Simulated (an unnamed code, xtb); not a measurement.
One start, two levels: C3H10Ge (intended: SMILES C[CH2][GeH2][CH3]), flat 2D drawing with 0.05 A of noise.

```xyz
14

C     -0.1582     1.9829    -1.8338
C     -0.0526     0.7411    -0.5080
Ge     0.0617    -0.6932     0.7306
C      0.1472    -1.9481     1.8219
H      0.9543     1.7342    -2.1146
H     -1.2153     2.0847    -1.6109
H     -0.1610     2.9103    -2.5521
H      0.9882     0.5683    -0.9529
H     -1.0688     0.8985    -0.2846
H      1.5533    -1.0423     0.1973
H     -1.4269    -0.3597     0.9897
H     -0.9538    -1.8525     2.0689
H      1.1634    -2.1822     1.5061
H      0.1686    -2.8420     2.5424
```
Charge 0, spin multiplicity 1.

With GFN2-xTB in xtb 6.7.1 the first stationary point (minimum) lies 366.6 kcal/mol below the start; the intended bonds are there; point group C1.

Q: What does PBE0/def2-TZVP, restricted (unnamed code) give from the same start?

A: The same connectivity: the first stationary point (minimum) lies 382.5 kcal/mol below the start; the intended bonds are there; point group C1.
Bonds (Å): C1–C2 1.523, C1–H5 1.093, C1–H6 1.094, C1–H7 1.093, C2–Ge3 1.964, C2–H8 1.094, C2–H9 1.094, Ge3–C4 1.957, Ge3–H10 1.546, Ge3–H11 1.544, C4–H12 1.091, C4–H13 1.091, C4–H14 1.091; angles (°): C2–C1–H5 111.5, C2–C1–H6 111.5, C2–C1–H7 111.7, H5–C1–H6 107.4, H5–C1–H7 107.3, H6–C1–H7 107.2, C1–C2–Ge3 113.6, C1–C2–H8 110.6, C1–C2–H9 110.7, Ge3–C2–H8 107.6, Ge3–C2–H9 107.7, H8–C2–H9 106.4, C2–Ge3–C4 111.3, C2–Ge3–H10 109.1 (the first ones only).  Bonds are judged by distance (1.2 times the sum of covalent radii, 1.32 for bridging hydrogen, 1.5 where pieces are held stiffly; atoms across a flat four-ring of two O, N, S or halogen bridges, and doubly bridged s-block atoms, are not joined).
